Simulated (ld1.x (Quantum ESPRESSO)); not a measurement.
**thorium (Th): what ld1.x (Quantum ESPRESSO) 7.5 does with a changed input**

Command:

```bash
ld1.x < Th.in > Th.out
```

Input:

```
&input
   title='Th', zed=90., rel=1, dft='PZ', iswitch=3,
   config='[Rn] 5f0 6d2 7s2 7p0',
   nld=4, rlderiv=3.65, eminld=-2.0, emaxld=5.0, deld=0.02
 /
 &inputp
   pseudotype=2, zval=7.5, tm=.true., lloc=0,
   nlcc=.true., rcore=0.80,
   file_pseudopw='Th.UPF', file_wfcaegen='ae.wfc', file_wfcncgen='nc.wfc', file_beta='beta', file_chi='chi'
 /
4
7P  2  1   0.00   0.00  3.35  3.35  0.0
6D  3  2   2.00   0.00  2.80  2.80  0.0
5F  4  3   0.00   0.00  1.65  1.65  0.0
7S  1  0   2.00   0.00  3.20  3.20  0.0
 &test
   configts(1)='5f0 6d2 7s2 7p0'
 /
```

Output:

```
Program LD1 v.7.5

 %%%%%%%%%%%%%%%%%%%%%%%%%%%%%%%%%%%%%%%%%%%%%%%%%%%%%%%%%%%%%%%%%%%%%%%%%%%%%%
     Error in routine ld1_readin (1):
     supplied (  7.50) and calculated (  4.00) valence charge do not match
 %%%%%%%%%%%%%%%%%%%%%%%%%%%%%%%%%%%%%%%%%%%%%%%%%%%%%%%%%%%%%%%%%%%%%%%%%%%%%%

     stopping ...
```

This input was made by a single change from one that runs to its end. What was changed?

The change: valence charge typed as zval=7.5. The program refuses the input: "ld1_readin: supplied (  7.50) and calculated (  4.00) valence charge do not match".
